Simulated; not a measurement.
All-electron atom: Th in [Rn] 6d2 7s1 7d1 (not the ground configuration). Calculated with a radial shooting solver on a logarithmic mesh with Libxc functionals: scalar-relativistic Kohn-Sham, LDA (Slater exchange, VWN5 correlation), spin-polarised, spherical densities, point nucleus; open shells are filled with parallel spins first (spin-orbit coupling, left out, can overturn this in heavy ions).

Unscreened Slater integrals over Kohn-Sham orbitals (eV). They are taken over the spin-up orbitals.

\begin{tabular}{lr}
integral & value \\ \hline
F0(7d,7d) & 2.2744 \\
F2(7d,7d) & 1.2427 \\
F4(7d,7d) & 0.83374 \\
F0(7d,6d) & 2.9093 \\
F2(7d,6d) & 0.48250 \\
F4(7d,6d) & 0.18654 \\
G0(7d,6d) & 0.098210 \\
G2(7d,6d) & 0.12311 \\
G4(7d,6d) & 0.099337 \\
F0(7d,7s) & 2.8603 \\
G2(7d,7s) & 0.11845 \\
F0(7d,6p) & 2.9751 \\
F2(7d,6p) & 0.30936 \\
G1(7d,6p) & 0.18125 \\
G3(7d,6p) & 0.12090 \\
F0(6d,6d) & 8.3652 \\
F2(6d,6d) & 4.4189 \\
F4(6d,6d) & 2.9362 \\
F0(6d,7s) & 7.1560 \\
G2(6d,7s) & 2.7430 \\
F0(6d,6p) & 9.8593 \\
F2(6d,6p) & 4.5513 \\
G1(6d,6p) & 4.7923 \\
G3(6d,6p) & 3.0083 \\
F0(7s,7s) & 6.4921 \\
F0(7s,6p) & 7.8826 \\
G1(7s,6p) & 0.82841 \\
F0(6p,6p) & 13.029 \\
F2(6p,6p) & 7.1167 \\
\end{tabular}

Derived for the open shells (J is the average intra-shell exchange parameter used in DFT+U). 6d: Racah B = F2/49 - 5 F4/441 = 0.05689 eV, C = 35 F4/441 = 0.2330 eV, C/B = 4.10, F4/F2 = 0.664, J = (F2 + F4)/14 = 0.5254 eV. 7d: Racah B = F2/49 - 5 F4/441 = 0.01591 eV, C = 35 F4/441 = 0.06617 eV, C/B = 4.16, F4/F2 = 0.671, J = (F2 + F4)/14 = 0.1483 eV.

Timing: the run behind this took 0.49 s (wall time) on one thread (processor not recorded).
